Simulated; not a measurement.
Dispersion coefficients C6 (hartree bohr^6) between ground-configuration atoms and ions, from the Casimir-Polder integral (3/pi) of alpha_A(iw) alpha_B(iw). Calculated with a radial shooting solver on a logarithmic mesh with Libxc functionals: scalar-relativistic Kohn-Sham, PBE, spin-polarised, spherical densities, finite nucleus; open shells are filled with parallel spins first (spin-orbit coupling, left out, can overturn this in heavy ions); Fermi nuclear charge, rms radius of each element as measured or else 0.836 A^(1/3) + 0.57 fm. Response by self-consistent Sternheimer equations with the Hartree and adiabatic LDA kernel, the relativistic mass of each level held fixed and spin-orbit coupling left out. For heavy and open-shell atoms this level of theory can miss by tens of per cent.

C6,Rn+,La,P3+,Sc,Zr+,P,Th,Tc
Rn+,231.8,,,,,,,
La,716.5,3458,,,,,,
P3+,60.50,196.6,15.98,,,,,
Sc,470.5,2251,129.3,1468,,,,
Zr+,298.4,1229,80.55,804.8,461.9,,,
P,210.8,760.6,56.50,500.6,300.6,205.3,,
Th,680.6,2999,185.2,1960,1101,702.4,2651,
Tc,412.6,1745,111.8,1142,650.1,420.1,1556,916.4

Static polarisabilities (bohr^3): Rn+ ([Hg] 6p5) 22.65, La ([Xe] 5d1 6s2) 192.9, P3+ ([Ne] 3s2) 6.432, Sc ([Ar] 3d1 4s2) 118.8, Zr+ ([Kr] 4d2 5s1) 55.05, P ([Ne] 3s2 3p3) 27.79, Th ([Rn] 6d2 7s2) 146.9, Tc ([Kr] 4d5 5s2) 80.84. The combination rule 2 Ca Cb / ((alpha_b/alpha_a) Ca + (alpha_a/alpha_b) Cb) gives 493.7 for P-Sc, against 500.6 from the integral.

Timing: 8 timed runs behind this needed 0.32 to 4.5 s of wall time each (median 1.1 s), on one thread (processor not recorded).
